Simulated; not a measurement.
**The atomisation energy (no zero-point term) down a group: B to In**

One atom is swapped for its congeners: B(CN)3; Ga(CN)3; In(CN)3. The Al member is missing. All are singlets with charge 0.

Shapes, held fixed at every level: PBE0-D4/def2-TZVP. Programs: an electronic-structure code. Values in eV.

| level | B(CN)3 | Ga(CN)3 | In(CN)3 |
| --- | --- | --- | --- |
| HF/def2-TZVPP | 24.94 | 21.75 | 20.66 |
| BHLYP-D4/def2-TZVPP | 36.89 | 33.12 | 31.92 |
| PBE0-D4/def2-TZVPP | 39.70 | 35.72 | 34.50 |
| wB97M-V/def2-TZVPP | 39.48 | 35.72 | 34.68 |
| CCSD(T)/def2-SVP | 37.03 | 33.49 | 32.20 |
| CCSD(T)/def2-TZVPP | 37.63 | 34.43 | 33.20 |

At CCSD(T)/def2-TZVPP the atomisation energy falls at every step, from 37.63 to 33.20 eV. Every level shows the same order. For atoms past krypton def2 sets carry core potentials with scalar relativity. Relativity is left out for Ga unless named. Correlated rows may include outer-core shells of Ga, In, which these sets cover unevenly. Spin-orbit coupling, which grows down the group, is left out (summed over each molecule's free atoms 0.01, 0.08, 0.19 eV).

Run times: 15 timed runs behind this (inputs of 7 atoms) took 3.8 s to 3.3 min of wall time each (median 11 s), on 2 to 4 threads of AMD EPYC 7R13 or Arm Neoverse V2 (where recorded), plus one NVIDIA H100 GPU for one of the runs. Some hosts and some GPUs were shared, and the program was a development build.
